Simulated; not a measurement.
A geometry optimisation was started from the structure below. [SiBr2]+, multiplicity 2.

```xyz
3

Si     0.0094    -0.0147     0.9587
Br     0.9413    -1.4427    -0.4987
Br    -0.9507     1.4575    -0.4600
```
Charge +1, spin multiplicity 2.

Method: PBE0/def2-TZVP, unrestricted.

After 5 energy evaluations the energy has fallen by 11.3 kcal/mol and the intended bonds are there, in a shape that is bent, 123°. The end point (C2v): minimum.

Final geometry:
```xyz
3

Si     0.0044    -0.0069     0.6734
Br     1.0209    -1.5648    -0.3596
Br    -1.0253     1.5719    -0.3138
```

No other multiplicity that converged ends lower. At the end point <S²> = 0.76. Bonds are judged by distance (1.2 times the sum of covalent radii, 1.32 for bridging hydrogen, 1.5 where pieces are held stiffly; atoms across a flat four-ring of two O, N, S or halogen bridges, and doubly bridged s-block atoms, are not joined).
